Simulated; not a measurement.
Values are calculated unless marked as measured or tabulated.
Initial-state core-level shifts of neutral bohrium when its valence configuration changes from [Rn] 5f14 6d5 7s2. Code: a radial shooting solver on a logarithmic mesh with Libxc functionals. Model: scalar-relativistic Kohn-Sham, r2SCAN, spin-polarised, spherical densities, finite nucleus; open shells are filled with parallel spins first (spin-orbit coupling, left out, can overturn this in heavy ions); meta-GGA in the generalised Kohn-Sham scheme; Fermi nuclear charge, rms radius 5.97 fm (estimated from 0.836 A^(1/3) + 0.57 fm). Shifts are changes of the shell-averaged eigenvalues in eV (positive: less bound); the change of the density at the nucleus, which sets a Mossbauer isomer shift, is in e/bohr^3, on a base of 2.566e+07.

valence                    3p       3d       4s       5s  density at nucleus
5f14 6d4.5 7s2 7p0.5   -1.939   -1.941   -1.936   -1.934                +120
5f14 6d4 7s2 7p1       -3.836   -3.841   -3.830   -3.824                +237
5f14 6d6 7s1           +1.182   +1.186   +1.179   +1.180                -743
5f13 6d6 7s2           -8.436   -8.433   -8.289   -7.854                +572
5f13 6d5 7s2 7p1      -12.042  -12.044  -11.891  -11.454                +765
5f14 6d5 7s1 7p1       -1.798   -1.797   -1.802   -1.809                -655
5f13 6d7 7s1           -6.973   -6.965   -6.833   -6.403                -279
5f14 6d5 7p2           -3.747   -3.744   -3.754   -3.768               -1631
5f12 6d7 7s2          -16.958  -16.953  -16.636  -15.680               +1145

Time and hardware: 10 timed runs behind this took 0.41 to 0.47 s of wall time each (median 0.45 s), on one thread (processor not recorded).
